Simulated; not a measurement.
Neutral seaborgium, configuration [Rn] 5f14 6d4 7s2.

All-electron calculation, scalar-relativistic Kohn-Sham, PBE, spin-polarised, spherical densities, point nucleus; open shells are filled with parallel spins first (spin-orbit coupling, left out, can overturn this in heavy ions); hard spherical wall at 6 bohr. Program: a radial shooting solver on a logarithmic mesh with Libxc functionals.

Energy parts (eV):
| part | energy |
|---|---|
| total | -1102993.45 |
| kinetic | 1412535.21 |
| electron-nucleus | -2898415.75 |
| Hartree | 399633.76 |
| exchange-correlation | -16746.66 |

Orbitals (lengths in bohr, moments of r in powers of bohr; r(90%) holds 90 % of the orbital's charge):
| orbital | occ. | eigenvalue (eV) | <r^2> | r(90%) | <r^4> |
|---|---|---|---|---|---|
| 1s down | 1 | -166533.1 | 0.0001686 | 0.0204 | 8.657e-08 |
| 1s up | 1 | -166533.1 | 0.0001686 | 0.0204 | 8.657e-08 |
| 2s up | 1 | -33009.90 | 0.002473 | 0.0716 | 0.00001096 |
| 2s down | 1 | -33009.82 | 0.002473 | 0.0716 | 0.00001096 |
| 2p up | 3 | -25596.07 | 0.002455 | 0.0734 | 0.00001217 |
| 2p down | 3 | -25596.01 | 0.002455 | 0.0734 | 0.00001217 |
| 3s up | 1 | -8697.111 | 0.01599 | 0.174 | 0.0003881 |
| 3s down | 1 | -8697.092 | 0.01599 | 0.174 | 0.0003880 |
| 3p up | 3 | -6704.755 | 0.01854 | 0.189 | 0.0005382 |
| 3p down | 3 | -6704.735 | 0.01854 | 0.189 | 0.0005381 |
| 3d up | 5 | -5376.813 | 0.01569 | 0.179 | 0.0004272 |
| 3d down | 5 | -5376.768 | 0.01569 | 0.179 | 0.0004272 |
| 4s up | 1 | -2398.089 | 0.07189 | 0.361 | 0.007362 |
| 4s down | 1 | -2398.033 | 0.07189 | 0.361 | 0.007362 |
| 4p up | 3 | -1753.181 | 0.08874 | 0.403 | 0.01138 |
| 4p down | 3 | -1753.131 | 0.08873 | 0.403 | 0.01138 |
| 4d up | 5 | -1247.097 | 0.09570 | 0.425 | 0.01388 |
| 4d down | 5 | -1247.037 | 0.09570 | 0.425 | 0.01388 |
| 4f up | 7 | -755.7213 | 0.08821 | 0.421 | 0.01323 |
| 4f down | 7 | -755.6651 | 0.08820 | 0.421 | 0.01323 |
| 5s up | 1 | -580.3441 | 0.2847 | 0.710 | 0.1127 |
| 5s down | 1 | -580.2043 | 0.2847 | 0.710 | 0.1127 |
| 5p up | 3 | -370.1331 | 0.3768 | 0.821 | 0.2007 |
| 5p down | 3 | -370.0182 | 0.3768 | 0.821 | 0.2007 |
| 5d up | 5 | -191.4079 | 0.4967 | 0.957 | 0.3666 |
| 5d down | 5 | -191.2995 | 0.4963 | 0.957 | 0.3654 |
| 6s up | 1 | -89.8009 | 1.303 | 1.53 | 2.424 |
| 6s down | 1 | -89.0657 | 1.289 | 1.52 | 2.366 |
| 6p up | 3 | -39.2866 | 2.144 | 1.99 | 6.909 |
| 6p down | 3 | -37.7503 | 2.105 | 1.97 | 6.663 |
| 5f up | 7 | -28.0382 | 0.8936 | 1.34 | 1.512 |
| 5f down | 7 | -27.6638 | 0.8770 | 1.33 | 1.434 |
| 7s up | 1 | -6.3841 | 8.631 | 3.99 | 102.2 |
| 7s down | 1 | -4.4613 | 9.023 | 4.08 | 111.4 |
| 6d up | 4 | -3.1471 | 5.819 | 3.47 | 55.21 |
| 6d down | 0 | -1.0097 | 6.085 | 3.58 | 61.10 |
| 7p up | 0 | 1.3714 | 12.62 | 4.62 | 199.3 |
| 7p down | 0 | 2.7192 | 13.03 | 4.68 | 210.4 |
| 7d up | 0 | 11.1949 | 14.91 | 5.01 | 289.9 |
| 6f up | 0 | 11.6270 | 14.66 | 4.87 | 257.6 |
| 7d down | 0 | 12.2849 | 14.88 | 5.02 | 292.0 |
| 6f down | 0 | 12.8474 | 15.16 | 4.91 | 272.3 |

The highest occupied level is 6d up at -3.147 eV. The pressure on the wall is 3.92 GPa. Spin moment in Bohr magnetons: 4. Summed over all electrons, <r^2> = 79.65 bohr^2, which gives a Langevin (diamagnetic) susceptibility term of -63.1 x 10^-6 cm^3/mol. The density falls to 0.001 e/bohr^3 at r = 4.62 bohr.

The run behind this took 0.45 s of wall time on one thread (processor not recorded).
